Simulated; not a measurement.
# A barrier at the coupled-cluster level

Start structure (C2H8Zn, singlet), relaxed at PBE0-D4/def2-TZVP:

Zn1  (0.082, -0.271, 0.499)
C2  (0.907, 1.247, 1.388)
C3  (-0.741, -1.793, -0.386)
H4  (-0.223, 1.559, -2.166)
H5  (-0.520, 0.895, -2.337)
H6  (1.953, 1.357, 1.090)
H7  (0.390, 2.177, 1.137)
H8  (0.880, 1.133, 2.475)
H9  (-0.784, -2.663, 0.274)
H10  (-1.764, -1.560, -0.696)
H11  (-0.179, -2.079, -1.279)
(Å)

The step: C₂H₆Zn ([CH3][Zn][CH3]) + H₂ → CH₄Zn ([CH3][ZnH]) + CH₄; bonds formed: Zn1–H5, C2–H4; bonds broken: Zn1–C2, H4–H5. Program: an electronic-structure code. Basis: def2-TZVPP and def2-QZVPP. Cores are frozen in the correlated methods. The 3s and 3p shells of Cu and Zn are frozen; filled d shells are correlated. Extrapolation: Hartree–Fock as exp(−7.88 √X), correlation as X^−2.97. Energies below are by CCSD(T) at an estimated basis limit (MP2 extrapolated from triple and quadruple zeta, plus CCSD(T) − MP2 in triple zeta).

Q: What are the electronic barrier and the energy of the step, from the start structure to the end structure? (An estimate is asked for; the value comes from the calculation.)

A: By the calculation: Barrier 1.844 eV; step energy -0.406 eV (downhill); reverse barrier, their difference, 2.250 eV. Barrier and step energy count from the start structure, the reverse barrier from the end structure.

The saddle point: One imaginary mode of 1498i cm⁻¹.
```
  pair  start (Å)  saddle (Å)  end (Å)
Zn1–H5       3.12        1.78     1.55
 C2–H4       3.74        1.52     1.09
Zn1–C2       1.94        2.18     3.44
 H4–H5       0.75        1.09     3.03
```

Zero-point energy (harmonic, PBE0-D4): ZPE is 2.215 eV at the start and 2.258 eV at the saddle, so the barrier goes from 1.844 to 1.887 eV.

The T1 diagnostic stays at or below 0.014.

Labels in which every atom is bracketed show which atoms are joined, not bond orders.

For scale, one of the runs: CCSD(T)/def2-TZVPP, 238 basis functions, launched by `dft run in.yaml --threads 8 --pin off --events-out ev --progress --plain --max-ram 19148MiB`. Hardware: 8 CPU threads of an Arm Neoverse V2, shared host. Wall time 44 s; peak host memory 4.4 GiB.
